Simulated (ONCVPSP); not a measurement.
Hardness and transferability of assorted potentials

Generated with ld1.x 7.5 (TM, RRKJ, ultrasoft, PAW), atompaw 4.2 or ONCVPSP 4.0.1. The cutoff is in Ry: for ld1.x and atompaw files where the sum of valence levels is converged to 10 mRy in a Bessel basis, for ONCV files where the hardest occupied wave has 1 mHa per electron of residual kinetic energy. The error is the largest all-electron minus pseudo excitation energy over each file’s own test configurations (ionisations up to +4, promotions, holes and added fractions of an electron), all of which were solved. The labels leave out finer settings (local radius, basis sizes, second energies), which also bear on the numbers. Spin-polarised tests are not counted. The rows are a selection from randomly drawn settings: files with unsolved tests, undetermined cutoffs or missed reference levels are left out.

A true bound ghost makes a file unfit for plane-wave use even where its test errors are small: the radial tests pick states by their node count and pass the ghost by.

```tsv
element	potential	cutoff (Ry)	largest error (meV)	bound ghosts
O	ONCV, PBE, scalar-relativistic, rc 0.70/1.75 (sp), local smoothed, core correction yes, reference 2s2 2p3, qcut 8.8/6.6, projectors 1/2	85	+4544	none
Sc	ONCV, revPBE, scalar-relativistic, rc 1.95/1.25/1.80 (spd), local smoothed, core correction no, reference 3s2 3p6 3d1 4s1, qcut 8/7.1/10.1, projectors 2/2/2	63	+44	none
Kr	ONCV, PBE, scalar-relativistic, rc 0.90/1.05/0.80 (spd), local smoothed, core correction yes, reference 3s2 3p6 3d10 4s2 4p4, qcut 12.1/13.1/18.6, projectors 2/2/2	304	+6.7	none
Eu	ONCV, PBE, scalar-relativistic, rc 2.50/2.40/2.55 (spd), local smoothed, core correction yes, reference 5s2 5p6 5d1 6s1, qcut 5.9/7.3/3.4, projectors 2/2/1	23	-13	none
Re	ONCV, PBE, scalar-relativistic, rc 2.55/2.65/2.00/0.90 (spdf), local smoothed, core correction yes, reference 4f13.5 5d5.5 6s2, qcut 2.5/3.6/7.3/17, projectors 1/2/2/2	548	-914	s, p
Pb	ONCV, PW91, scalar-relativistic, rc 1.70/2.65 (sp), local s, core correction no, reference 6s1.5 6p2.5, qcut 3.3/3, projectors 0/2	22	+94	none
Po	ONCV, PBE, scalar-relativistic, rc 1.30/1.65/1.90/1.90 (spdf), local smoothed, core correction yes, reference 5s2 5p6 5d10 6s2 6p4, qcut 8.4/10.4/7.2/6.8, projectors 2/2/2/3	59	-30	s
```

Q: Fill in the row for Sc: ONCV, PBE, scalar-relativistic, rc 1.75/1.65/2.70 (spd), local smoothed, core correction yes, reference 3s2 3p6 3d1.5 4s1.5, qcut 7.4/6.6/5.4, projectors 2/2/2.

A: cutoff 34 Ry, largest error +454 meV, bound ghosts: none.

Q: Fill in the row for In: ONCV, BLYP, scalar-relativistic, rc 2.15/2.00 (sp), local smoothed, core correction yes, reference 5s1 5p2, qcut 2.5/4.6, projectors 2/2.

A: cutoff 37 Ry, largest error -78 meV, bound ghosts: none.

Q: Fill in the row for Cr: ONCV, PBE, scalar-relativistic, rc 0.85/1.40/1.95 (spd), local smoothed, core correction yes, reference 3s2 3p6 3d5 4p1, qcut 8.8/12.1/7.6, projectors 2/2/2.

A: cutoff 152 Ry, largest error -1059 meV, bound ghosts: none.

Run times: 10 timed runs behind this took 1.7 to 5.7 s of wall time each (median 3.9 s), on one thread (processor not recorded).
